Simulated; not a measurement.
Neutral Ti atom, run as a closed-shell singlet. This isn't its ground state, which is a triplet.

Here is a job for the program.
Input:
```yaml
crystal:
  periodic: [false, false, false]
  atoms:
    - {symbol: Ti, position_ang: [0.00000000, 0.00000000, 0.00000000]}
basis:
  gaussian:
    orbitals: def2-SVP
hamiltonian:
  xc: pbe
```

Question: What is the computed number of basis functions (PBE/def2-SVP run with an electronic-structure code)?

Answer: 31

Question: What total energy does PBE/def2-SVP give?

Answer: -23100.4626 eV
